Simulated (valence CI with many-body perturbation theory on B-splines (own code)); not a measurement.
## Es⁹⁴⁺: calculated level list

Level of theory: configuration interaction combined with many-body perturbation theory (CI+MBPT): three valence electrons over a frozen Dirac-Fock core [He], radial functions for each j: 11 s, 11 p, 10 d, 8 f, 5 g, 2 h, with the one-electron correlation potential Σ1 (screened to all orders), the two-electron term Σ2, the three-electron term Σ3, Breit, model QED; selected single and double excitations, second order for the rest, scaled by the run's own slope (own B-spline code, finite nucleus).

The last digits are not significant, and no measured levels were compared; by estimate large intervals hold to a few tenths of a per cent, small ones and those within an open d or f shell to about a per cent.

Levels 91 to 135 of 195, with energies above the lowest level, (2s^2 2p1/2) J=1/2. "Leading %" is the weight of the configuration and term that name the level; weights of strongly mixed levels are sums over their largest components and can fall short. In the jj column 3d3/2^4 stands for four electrons in 3d with j = 3/2. Lifetimes count E1, E2, E3, M1 and M2 decay at the calculated energies, and are blank where another channel may lead or the interval is too uncertain; long ones can be off by a factor of two.

```tsv
No.	Configuration	Term	J	E (× 10³ cm⁻¹)	Leading %	g	Lifetime	Leading jj
91	2s2p4p	²D	5/2	245180	43	1.286	5.14 fs	2s 2p1/2 4p3/2 (100 %)
92	2s2p4p	²D	3/2	245190	39	1.252	1.36 fs	2s 2p1/2 4p3/2 (100 %)
93	2s2p4p	²P	1/2	245200	45	1.370	984 as	2s 2p1/2 4p3/2 (100 %)
94	2p²3p	⁴D°	5/2	245260	51	1.383	707 as	2p1/2 2p3/2 3p3/2 (99 %)
95	2p²3p	²P°	1/2	245300	38	1.524	707 as	2p1/2 2p3/2 3p3/2 (98 %)
96	2p²3p	²D°	3/2	245320	50	1.066	758 as	2p1/2 2p3/2 3p3/2 (96 %)
97	2p²3p	²F°	7/2	245340	64	1.183	720 as	2p1/2 2p3/2 3p3/2 (96 %)
98	2s2p4d	²F°	5/2	245370	38	0.970	1.16 fs	2s 2p1/2 4d3/2 (99 %)
99	2s2p4d	²D°	3/2	245420	28	1.002	351 as	2s 2p1/2 4d3/2 (99 %)
100	2s2p4d	⁴D°	1/2	245450	50	0.486	302 as	2s 2p1/2 4d3/2 (98 %)
101	2s2p3d	⁴F°	9/2	245460	100	1.284	309 fs	2s 2p3/2 3d5/2 (100 %)
102	2p²3p	²D°	5/2	245660	39	1.196	357 as	2p1/2 2p3/2 3p3/2 (59 %)
103	2p²3p	⁴S°	3/2	245670	34	1.399	681 as	2p1/2 2p3/2 3p3/2 (97 %)
104	2s2p3d	⁴D°	7/2	245810	55	1.264	141 as	2s 2p3/2 3d5/2 (96 %)
105	2p²3p	²D°	5/2	245830	27	1.232	311 as	2s 2p3/2 3d5/2 (58 %)
106	2p²3d	⁴F	5/2	245910	50	0.929	1.07 fs	2p1/2 2p3/2 3d3/2 (97 %)
107	2s2p3d	²D°	3/2	245950	37	1.174	220 as	2s 2p3/2 3d5/2 (93 %)
108	2p²3d	⁴F	3/2	245950	43	0.909	427 as	2p1/2 2p3/2 3d3/2 (99 %)
109	2p²3p	²P°	1/2	246010	64	0.640	403 as	2p1/2 2p3/2 3p3/2 (73 %)
110	2p²3d	²G	7/2	246020	56	0.958	2.56 fs	2p1/2 2p3/2 3d3/2 (96 %)
111	2p²3d	⁴D	1/2	246060	76	0.296	643 as	2p1/2 2p3/2 3d3/2 (100 %)
112	2p²3d	²D	5/2	246170	34	1.075	149 as	2p1/2 2p3/2 3d3/2 (92 %)
113	2s2p3d	²P°	1/2	246210	58	0.746	216 as	2s 2p3/2 3d5/2 (72 %)
114	2p²3d	²D	3/2	246270	48	1.058	132 as	2p1/2 2p3/2 3d3/2 (99 %)
115	2p²3d	²P	1/2	246410	40	1.454	128 as	2p1/2 2p3/2 3d3/2 (100 %)
116	2s2p4d	⁴D°	5/2	246490	28	1.232	414 as	2s 2p1/2 4d5/2 (99 %)
117	2s2p4f	⁴G	5/2	246620	47	0.815	583 as	2s 2p1/2 4f5/2 (93 %)
118	2s2p3d	²F°	7/2	246740	66	1.157	512 as	2s 2p3/2 3d5/2 (90 %)
119	2s2p4d	²F°	7/2	246800	41	1.198	403 as	2s 2p1/2 4d5/2 (91 %)
120	2s2p4d	²F°	5/2	246820	27	1.150	303 as	2s 2p1/2 4d5/2 (84 %)
121	2s2p4d	²P°	3/2	246850	40	1.158	420 as	2s 2p1/2 4d5/2 (98 %)
122	2s2p3d	²D°	5/2	246930	50	1.123	142 as	2s 2p3/2 3d5/2 (83 %)
123	2s2p4f	⁴F	3/2	246930	45	0.687	740 as	2s 2p1/2 4f5/2 (99 %)
124	2s2p4f	²G	7/2	246940	39	0.957	739 as	2s 2p1/2 4f5/2 (96 %)
125	2s2p4f	²F	5/2	246940	29	0.922	628 as	2s 2p1/2 4f5/2 (96 %)
126	2s2p3d	²P°	3/2	246950	68	1.241	185 as	2s 2p3/2 3d5/2 (98 %)
127	2s2p4f	⁴D	7/2	247210	26	1.141	893 as	2s 2p1/2 4f7/2 (99 %)
128	2s2p4f	²G	9/2	247530	43	1.152	922 as	2s 2p1/2 4f7/2 (99 %)
129	2s2p4f	²F	7/2	247550	31	1.122	886 as	2s 2p1/2 4f7/2 (99 %)
130	2s2p4f	²D	5/2	247560	41	1.096	855 as	2s 2p1/2 4f7/2 (100 %)
131	2p²4p	²P°	3/2	249000	37	1.317	1.29 fs	2p1/2^2 4p3/2 (98 %)
132	2p²3d	⁴D	7/2	249150	47	1.277	2.23 fs	2p1/2 2p3/2 3d5/2 (99 %)
133	2p²4d	²D	3/2	249190	43	0.786	1.14 fs	2p1/2^2 4d3/2 (97 %)
134	2p²3d	²G	9/2	249260	66	1.137	2.72 fs	2p1/2 2p3/2 3d5/2 (99 %)
135	2p²3d	²P	3/2	249330	45	1.299	243 as	2p1/2 2p3/2 3d5/2 (100 %)
```

Cost: a run of the calculation behind this took 1.7 min of wall time on one thread of Arm Neoverse V2. The host was shared with other jobs.
